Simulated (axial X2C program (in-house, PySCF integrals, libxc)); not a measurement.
## Ω levels of PaP⁺ from open-shell CI on f1 s0 d(πδ)0

Computed with an axial X2C code built on PySCF integrals: two-component X2C with atomic mean-field Coulomb and Gaunt terms, basis Pa dyall-v3z, P dyall-v3z (cores contracted in-house). Orbitals come from Hartree–Fock averaged over the configuration Pa f1 s0 d(πδ)0; CI then distributes these electrons over the f, s, d(πδ) shells of Pa.

R = 2.297 Å (near the minimum of the configuration average).

Active spinors (ω > 0):

```tsv
shell	ω	ε (eV)	character
f	1/2	-1.64	89% Pa f, 11% Pa d
f	3/2	-1.55	91% Pa f, 8% Pa d
f	5/2	-1.34	98% Pa f
f	1/2	-1.15	90% Pa f, 10% Pa d
f	3/2	-1.13	90% Pa f, 10% Pa d
f	5/2	-0.99	95% Pa f, 5% Pa d
f	7/2	-0.81	100% Pa f
s	1/2	-5.41	70% Pa s, 18% Pa d, 8% Pa p
d(πδ)	3/2	-3.73	90% Pa d, 5% Pa f
d(πδ)	5/2	-3.52	93% Pa d, 6% Pa f
d(πδ)	1/2	0.22	79% Pa d, 14% Pa f, 3% Pa p
d(πδ)	3/2	0.33	91% Pa d, 6% Pa f
```

Lowest levels of this model:

| Ω | energy (cm⁻¹) | g∥ | configuration |
| --- | --- | --- | --- |
| 5/2 | 0 | 4.25 | 100% f1 |
| 3/2 | 715 | 2.56 | 100% f1 |
| 1/2 | 935 | 0.87 | 100% f1 |
| 7/2 | 4975 | 8.00 | 100% f1 |
| 5/2 | 5729 | 5.75 | 100% f1 |
| 3/2 | 6059 | 3.44 | 100% f1 |
| 1/2 | 6118 | 1.13 | 100% f1 |

g∥ is the magnitude of 2⟨Lz + ge Sz⟩ for the +Ω component.

(1) From Ω and g∥ of the lowest level, whose 2⟨Lz + ge Sz⟩ is positive, find ⟨Sz⟩ and ⟨Lz⟩ (ge = 2.0023).

Occupations of the active spinors in the lowest level by ω, shell by shell in order of energy: -7/2: 0.00; -5/2: 0.00 0.00 0.00; -3/2: 0.00 0.00 0.00 0.00; -1/2: 0.00 0.00 0.00 0.00; 1/2: 0.00 0.00 0.00 0.00; 3/2: 0.00 0.00 0.00 0.00; 5/2: 0.94 0.06 0.00; 7/2: 0.00. The leading determinant has weight 0.94 among 3.

This point took 3.2 s on 1 thread of Arm Neoverse V2, with other jobs on the host.

Dynamic correlation is missing, so gaps between terms are too wide and other configurations may lie lower; the lowest level listed is that of this model, not necessarily the ground state. At most 6 roots were kept for each Ω > 0 (twice that for Ω = 0) within 2.2 eV of the lowest, so higher up levels can be missing between those listed; levels with Ω > 0 are doubly degenerate and listed once, Ω = 0 levels singly. States that fill the shells left empty in the average are placed too high. Along the bond the averaged SCF switches between close solutions, so this one may not be the lowest.

Answers

(1) Ω = ⟨Lz⟩ + ⟨Sz⟩ = 5/2 and ⟨Lz⟩ + ge⟨Sz⟩ = 2.125, so ⟨Sz⟩ = -0.37 and ⟨Lz⟩ = 2.87.
